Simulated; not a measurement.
`OC#C[SeH]` + `N[SiH](O)S` → `N[Si](O)(S)[SeH]` + `C#CO`  (formal exchange of groups at the Se–C bond)

Isolated molecules relaxed with PBE0-D4/def2-TZVP; ΔE leaves out vibrations. CCSD(T)/CBS is the MP2 limit (def2-TZVPP, def2-QZVPP) plus CCSD(T) − MP2 in def2-TZVPP, frozen cores. This one scheme is used for every species. DFT in def2-TZVPP. For Se outer-core shells are correlated without core-valence functions, which leaves a few kJ/mol of doubt a bond. Scalar relativity is left out up to krypton. One conformer a species, not always the lowest.

```tsv
level	ΔE (kJ/mol)
PBE-D4	-107.0
BLYP-D4	-106.0
CAM-B3LYP-D4	-107.1
PBE-QIDH	-109.8
```

Question: What does CCSD(T)/CBS give? (Best estimate.)

Answer: The calculation gave: -115.7 kJ/mol. The listed levels differ from it by 8.7, 9.7, 8.6, 5.9 kJ/mol.

Largest T1 diagnostic among the species: 0.013.

Leaving LDA and LC-ωPBE aside and taking each functional with its dispersion term where it has one, the values, not all of them listed here, spread over 10.0 kJ/mol, from r2SCAN0-D4 to B2PLYP. LDA lies −4.7 kJ/mol from PBE without D4. From PBE to PBE0 (25 % exact exchange), in def2-TZVPP and without D4, ΔE moves by −4.3 kJ/mol.

CCSD(T)/CBS has its own doubt, a few kJ/mol and more with outer-core shells, so smaller differences from it don't rank the levels.

Wall-clock times of runs on species here (5 to 10 atoms): BLYP-D4/def2-TZVPP single point (4 runs), 0.4 to 3.2 s each; PBE0-D4/def2-TZVP vibrational analysis (4 runs), 10 s to 2.4 min each. They ran on 2 to 4 threads of various AMD EPYC, Arm Neoverse and Intel Xeon processors. The hosts were shared, and the program was a development build.
